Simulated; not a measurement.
Charge is removed step by step from the 6p up level of the polonium ion Po2+, starting from [Hg] 6p(up 2, down 0). Method: scalar-relativistic Kohn-Sham, SCAN, spin-polarised, spherical densities, finite nucleus; meta-GGA in the generalised Kohn-Sham scheme; Fermi nuclear charge, rms radius 5.5628 fm; computed with a radial shooting solver on a logarithmic mesh with Libxc functionals.

\begin{tabular}{lrrr}
removed (e) & E - E(0) (eV) & eigenvalue (eV) & E minus straight line (eV) \\ \hline
0 & 0.000 & -22.283 & 0.000 \\
0.25 & 5.831 & -24.327 & -0.757 \\
0.5 & 12.155 & -26.350 & -1.021 \\
0.75 & 18.985 & -28.387 & -0.779 \\
1 & 26.353 & -30.588 & 0.000 \\
\end{tabular}

Removing the whole electron costs 26.353 eV by Delta-SCF, against 22.283 eV from minus the eigenvalue at the starting occupation. Slater's transition state (half an electron removed) gives 26.350 eV. Integrating minus the eigenvalue over the occupation (Janak's theorem) gives 26.369 eV. In this scalar-relativistic scheme the density is built from large components alone, so the theorem holds only approximately. The mean slope of the eigenvalue, de/dn, is 8.31 eV per electron. Ionisation energy of Po2+ in the NIST Atomic Spectra Database: 27 eV (semi-empirical).

Beside tabulated values, note that scalar-relativistic runs lack spin-orbit coupling.

Time and hardware: 5 timed runs behind this needed 0.26 to 0.44 s of wall time each (median 0.41 s), on one thread (processor not recorded).
